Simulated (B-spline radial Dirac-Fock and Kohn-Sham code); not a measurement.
## Compton profile of Fm²³⁺

System: the Fm²³⁺ ion, configuration 1s2 2s2 2p6 3s2 3p6 3d10 4s2 4p6 4d10 4f14 5s2 5p6 5d9.

Input file task.json (cfg lists n, l and occupation; rrms is the nuclear radius in fm):

```json
{"items": [{
  "Z": 100,
  "q": 23,
  "cfg": [[1, 0, 2], [2, 0, 2], [2, 1, 6], [3, 0, 2], [3, 1, 6], [3, 2, 10], [4, 0, 2], [4, 1, 6], [4, 2, 10], [4, 3, 14], [5, 0, 2], [5, 1, 6], [5, 2, 9]],
  "A": 257,
  "rrms": 5.8852,
  "do": ["scatter"],
  "s": [0.0, 0.05, 0.1, 0.15, 0.2, 0.25, 0.3, 0.35, 0.4, 0.45, 0.5, 0.6, 0.7, 0.8, 0.9, 1.0, 1.1, 1.2, 1.4, 1.6, 1.8, 2.0, 2.5, 3.0, 3.5, 4.0, 5.0, 6.0],
  "pz": [0, 0.1, 0.15, 0.21, 0.31, 0.46, 0.67, 0.98, 1.4, 2.1, 3.1, 4.5, 6.6, 9.6, 14.0, 21.0, 30.0, 44.0, 64.0, 94.0, 140.0],
  "hv_scatter": [1000, 2000, 17479.3, 20000, 30000, 100000, 200000, 1000000]
}]}
```

Launch: `python xray_run.py task.json out`

Calculated with an atomic code on a B-spline grid, using the impulse approximation on Dirac-Fock orbitals of the configuration average with a finite nucleus. pz is in atomic units of momentum; subshell profiles are per electron, for a selection of subshells; open shells are spread over both j values by their weights.

| pz | J total | J 4s1/2 | J 4p1/2 | J 4d5/2 | J 5d5/2 |
| --- | --- | --- | --- | --- | --- |
| 0 | 4.483 | 0.0995 | 0.0623 | 0.0528 | 0.109 |
| 0.46 | 4.464 | 0.0984 | 0.0623 | 0.0528 | 0.109 |
| 0.67 | 4.442 | 0.0971 | 0.0623 | 0.0528 | 0.109 |
| 0.98 | 4.394 | 0.0944 | 0.0622 | 0.0528 | 0.109 |
| 1.4 | 4.293 | 0.0894 | 0.0621 | 0.0528 | 0.109 |
| 2.1 | 4.024 | 0.0783 | 0.0614 | 0.0528 | 0.104 |
| 3.1 | 3.446 | 0.0594 | 0.0588 | 0.0523 | 0.0838 |
| 4.5 | 2.607 | 0.0348 | 0.0508 | 0.0497 | 0.0392 |
| 6.6 | 1.895 | 0.0148 | 0.0321 | 0.0390 | 0.00844 |
| 9.6 | 1.273 | 0.0109 | 0.0110 | 0.0182 | 0.00636 |
| 14 | 0.6866 | 0.00713 | 0.00457 | 0.00381 | 0.00169 |
| 21 | 0.3194 | 0.00132 | 0.00308 | 0.00227 | 0.000530 |
| 30 | 0.1460 | 0.00100 | 0.000581 | 0.00124 | 0.000334 |
| 44 | 0.05575 | 0.000257 | 0.000256 | 0.000233 | 6.56e-05 |
| 64 | 0.02007 | 3.55e-05 | 0.000157 | 2.20e-05 | 6.18e-06 |
| 94 | 0.007064 | 2.94e-05 | 4.40e-05 | 1.22e-06 | < 1e-6 |
| 140 | 0.002287 | 1.33e-05 | 8.28e-06 | < 1e-6 | < 1e-6 |

J(0) = 4.483. The 5d5/2 subshell gives the largest part, 13 %.

Mean momentum ⟨p⟩ by subshell (a.u.): 1s1/2 132, 2s1/2 46.8, 2p1/2 60.3, 2p3/2 45.6, 3s1/2 22.8, 3p1/2 27.1, 3p3/2 22.7, 3d3/2 27.3, 3d5/2 26.1, 4s1/2 12.3, 4p1/2 13.9, 4p3/2 12.1, 4d3/2 13.7, 4d5/2 13.2, 4f5/2 14.6, 4f7/2 14.4, 5s1/2 6.63, 5p1/2 7.21, 5p3/2 6.49, 5d3/2 6.95, 5d5/2 6.75.
